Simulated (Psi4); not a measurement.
Level of theory: Psi4 with SAPT0/jun-cc-pVDZ, frozen core.

Psi4 input:

```
molecule {
0 1
Cl 2.08261687 -0.47370415 -1.59394727
Si 1.14436017 -0.10797274 0.18426445
Cl 1.86349781 1.62345535 0.99738603
Cl 1.47721213 -1.66143083 1.46960475
Si -1.14437647 0.10792211 -0.18424602
Cl -1.47751301 1.66609158 -1.46380232
Cl -1.86228620 -1.62077616 -1.00423986
Cl -2.08351129 0.46641483 1.59498025
--
0 1
C -1.37178414 -0.05929745 -4.40161273
C -0.19104957 -0.64331665 -4.26255013
H -1.47378232 0.91804638 -4.85759035
H -2.28547767 -0.53422485 -4.06526819
H 0.72262304 -0.16835331 -4.59890570
H -0.08900117 -1.62065941 -3.80658320
units angstrom
symmetry c1
no_reorient
no_com
}
set basis jun-cc-pvdz
set scf_type df
set freeze_core true
energy('sapt0')
```

Part of the output:

```
    SAPT Results
  --------------------------------------------------------------------------------------------------------
    Electrostatics                 -4.66485568 [mEh]      -2.92724113 [kcal/mol]     -12.24757690 [kJ/mol]
      Elst10,r                     -4.66485568 [mEh]      -2.92724113 [kcal/mol]     -12.24757690 [kJ/mol]

    Exchange                       10.73533905 [mEh]       6.73652696 [kcal/mol]      28.18562878 [kJ/mol]
      Exch10                       10.73533905 [mEh]       6.73652696 [kcal/mol]      28.18562878 [kJ/mol]
      Exch10(S^2)                  10.65983736 [mEh]       6.68914893 [kcal/mol]      27.98739913 [kJ/mol]

    Induction                      -0.68580221 [mEh]      -0.43034738 [kcal/mol]      -1.80057345 [kJ/mol]
      Ind20,r                      -6.24878066 [mEh]      -3.92116907 [kcal/mol]     -16.40617137 [kJ/mol]
      Exch-Ind20,r                  6.03376992 [mEh]       3.78624778 [kcal/mol]      15.84166073 [kJ/mol]
      delta HF,r (2)               -0.47079146 [mEh]      -0.29542610 [kcal/mol]      -1.23606281 [kJ/mol]

    Dispersion                     -5.73213129 [mEh]      -3.59696669 [kcal/mol]     -15.04970864 [kJ/mol]
      Disp20                       -6.68728934 [mEh]      -4.19633742 [kcal/mol]     -17.55747575 [kJ/mol]
      Exch-Disp20                   0.95515805 [mEh]       0.59937072 [kcal/mol]       2.50776711 [kJ/mol]
      Disp20 (SS)                  -3.34364467 [mEh]      -2.09816871 [kcal/mol]      -8.77873788 [kJ/mol]
      Disp20 (OS)                  -3.34364467 [mEh]      -2.09816871 [kcal/mol]      -8.77873788 [kJ/mol]
      Exch-Disp20 (SS)              0.52146419 [mEh]       0.32722372 [kcal/mol]       1.36910403 [kJ/mol]
      Exch-Disp20 (OS)              0.43369386 [mEh]       0.27214701 [kcal/mol]       1.13866308 [kJ/mol]

  Total HF                          5.38468116 [mEh]       3.37893844 [kcal/mol]      14.13747843 [kJ/mol]
  Total SAPT0                      -0.34745014 [mEh]      -0.21802825 [kcal/mol]      -0.91223021 [kJ/mol]
```
